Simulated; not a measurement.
Geometry optimisation, DFT PBE-D3(BJ), scalar-relativistic, plane waves, PAW.

The input (input.yaml):

```yaml
accuracy: low
crystal:
  lattice:
    - [7.173877, 0.0, 0.0]
    - [0.0, 7.173877, 0.0]
    - [0.0, 0.0, 7.173877]
  atoms:
    - { symbol: O, position: [0.2109627, 0.0799765, 0.2184506] }
    - { symbol: H, position: [0.1996544, 0.2111437, 0.1885215] }
    - { symbol: H, position: [0.2389542, 0.0217223, 0.0999121] }
    - { symbol: O, position: [0.0673741, 0.8145811, 0.4928971] }
    - { symbol: H, position: [0.1214388, 0.9306378, 0.4500451] }
    - { symbol: H, position: [-0.0045417, 0.7710732, 0.3872391] }
    - { symbol: O, position: [-0.0038191, 0.5950517, 0.9617613] }
    - { symbol: H, position: [0.0099606, 0.6781139, 0.8562187] }
    - { symbol: H, position: [0.0848434, 0.4962062, 0.937328] }
    - { symbol: O, position: [0.4881699, 0.4550171, 0.9103289] }
    - { symbol: H, position: [0.4240731, 0.3455944, 0.8639963] }
    - { symbol: H, position: [0.4723745, 0.546198, 0.8120182] }
    - { symbol: O, position: [0.7776413, 0.2214058, 0.8136764] }
    - { symbol: H, position: [0.7676005, 0.3269679, 0.7301044] }
    - { symbol: H, position: [0.7710382, 0.1142199, 0.731847] }
    - { symbol: O, position: [0.8980898, 0.1361051, 0.320198] }
    - { symbol: H, position: [0.7903045, 0.147051, 0.2396314] }
    - { symbol: H, position: [0.8657714, 0.2103214, 0.4282532] }
    - { symbol: O, position: [0.6930882, 0.6827812, 0.3997516] }
    - { symbol: H, position: [0.6527168, 0.7894559, 0.3275081] }
    - { symbol: H, position: [0.7391579, 0.5961008, 0.3070556] }
    - { symbol: O, position: [0.3609025, 0.4267808, 0.4857578] }
    - { symbol: H, position: [0.3289952, 0.3041957, 0.4390322] }
    - { symbol: H, position: [0.2664434, 0.5074846, 0.4329104] }
    - { symbol: Li, position: [0.4635933, 0.9431233, 0.6246368] }
    - { symbol: O, position: [0.3740826, 0.7287905, 0.0627179] }
    - { symbol: H, position: [0.4248681, 0.8443084, 0.1147031] }
basis:
  ecutwfc: 420.0
kpoints:
  mp_grid: { grid: [1, 1, 1] }
hamiltonian:
  xc: pbe
  dispersion: d3bj
scf:
  occupations: { method: fermi_dirac, width: 0.05 }
  lower_state_search: "off"
relax:
  f_tol: 0.3
  max_steps: 15
  adjacent_minimum: "off"
output:
  write_density: true
  write_potential: true
  elf: true
  volumetric_format: npy
```

Launched with:

```bash
$ dft run input.yaml --threads 1 --pin off --max-ram 3072MiB --backend cpu --events-out ev --progress --plain --runs-dir out
```

Q: Where does it end, and by what steps?

A: The run ended unconverged. Limits of this set-up: coarse k mesh, low accuracy level. After 14 steps the energy has fallen by 7.034 eV; H14 moved furthest, 1.59 Å. Joined: O4–Li25, Li25–O26.

| step | energy less start (eV) | largest force component (eV/Å) | accepted |
| --- | --- | --- | --- |
| 0 | 0.0000 | 1.729 | yes |
| 1 | -1.1935 | 1.692 | yes |
| 2 | -2.0230 | 1.891 | yes |
| 3 | -2.8463 | 1.629 | yes |
| 4 | -3.7253 | 1.600 | yes |
| 5 | -4.4341 | 1.485 | yes |
| 6 | -4.8523 | 1.131 | yes |
| 7 | -5.2230 | 1.559 | yes |
| 8 | -5.5439 | 1.315 | yes |
| 9 | -5.9350 | 0.825 | yes |
| 10 | -6.2117 | 0.941 | yes |
| 11 | -6.4714 | 0.958 | yes |
| 12 | -6.6639 | 2.070 | yes |
| 13 | -6.8566 | 1.578 | yes |
| 14 | -7.0342 | 0.639 | yes |

```xyz
27
Lattice="7.1739 0.0000 0.0000 0.0000 7.1739 0.0000 0.0000 0.0000 7.1739" Properties=species:S:1:pos:R:3
O 1.663 0.296 1.620
H 0.737 0.562 1.411
H 1.989 -0.286 0.847
O 1.226 5.952 3.731
H 1.382 6.486 2.880
H 0.275 5.718 3.712
O 0.272 3.781 7.033
H 0.552 4.717 6.982
H 1.140 3.334 6.852
O 3.088 3.180 6.199
H 2.860 3.123 5.242
H 3.043 4.159 6.434
O 4.925 1.153 6.298
H 4.365 1.989 6.292
H 5.685 1.344 5.718
O 6.034 0.837 1.584
H 5.611 1.000 0.691
H 5.851 1.644 2.096
O 5.499 5.701 3.162
H 5.548 6.446 2.518
H 5.101 4.965 2.667
O 2.561 2.776 3.323
H 2.334 2.036 2.718
H 2.031 3.530 3.007
Li 2.397 6.295 5.146
O 2.660 5.857 -0.309
H 3.554 6.124 -0.026
```

The run took 39 s on 1 thread of Arm Neoverse V1, with other jobs on the host, peak memory 0.38 GiB.
